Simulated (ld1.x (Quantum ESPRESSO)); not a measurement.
# Pseudopotential generation for erbium: RRKJ, PBE, fully relativistic.

erbium (Er), norm-conserving RRKJ (Kleinman–Bylander form), made with ld1.x (Quantum ESPRESSO) 7.5 (PBE, fully relativistic). Core [Kr] 4d10, reference 4f12 5s2 5p6 5d0 6s2 6p0. Waves: 5s (bound): rc 1.15 bohr; 5p (bound): rc 1.95 bohr; 5d (bound, empty): rc 2.50 bohr; 4f (bound): rc 0.65 bohr. Local part: the f channel. Core correction: a·sin(br)/r model core, default radius (core density twice the valence density).

Open shells are filled in proportion to 2j + 1 (rel_dist='average').

Occupied shells without a wave of their own: 6s. They enter only through the test configuration that unscreens the potential, and ld1.x also counts them in the model core charge.

All-electron outer shells of the reference configuration (PBE, scalar-relativistic, ld1.x):

| shell | level (eV) | outermost node (bohr) | outermost maximum (bohr) |
| --- | --- | --- | --- |
| 4p | -314.56 | 0.27 | 0.49 |
| 4d | -165.35 | 0.25 | 0.51 |
| 5s | -51.86 | 0.60 | 1.11 |
| 5p | -26.38 | 0.65 | 1.28 |
| 6s | -3.83 | 1.52 | 3.38 |
| 4f | -3.13 | – | 0.51 |
| 6p | -1.13 | 1.87 | 4.74 |
| 5d | -0.91 | 0.73 | 2.10 |

(1) Does the generator finish with these settings?

Answers

(1) No. ld1.x (Quantum ESPRESSO) 7.5 stopped with "compute_chi: n is too large": the Bessel-function wave could not be built (negative determinant in compute_phi), and the routine for χ then failed on it.

Run time: the calculation behind this lasted 0.31 s of wall time on one thread (processor not recorded).
